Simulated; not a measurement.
Isoelectronic series with 54 electrons, all held in the configuration [Xe], which need not be the ground one along the series. Method: scalar-relativistic Kohn-Sham, SCAN, spin-polarised, spherical densities, finite nucleus; meta-GGA in the generalised Kohn-Sham scheme; Fermi nuclear charge, rms radius of each element as measured or else 0.836 A^(1/3) + 0.57 fm; computed with a radial shooting solver on a logarithmic mesh with Libxc functionals. Total energies (hartree) and mean radii <r> (bohr):

ion    E (hartree)      5p      5s      4d      4p
Xe     -7448.49466   2.301   1.875  0.8777  0.7652
Sm8+   -10410.8032   1.327   1.220  0.6384  0.5976
Yb16+  -13953.4973  0.9831  0.9234  0.5056  0.4884
Pt24+  -18113.7079  0.7881  0.7449  0.4196  0.4119
Rn32+  -22941.5100  0.6589  0.6224  0.3588  0.3552
Pu40+  -28504.9367  0.5658  0.5318  0.3134  0.3114
No48+  -34899.1586  0.4950  0.4610  0.2780  0.2765
Ds56+  -42254.3639  0.4391  0.4035  0.2495  0.2478
Og64+  -50768.1328  0.3937  0.3550  0.2262  0.2239

Time and hardware: 9 timed runs behind this took 0.2 to 0.23 s of wall time each (median 0.22 s), on one thread (processor not recorded).
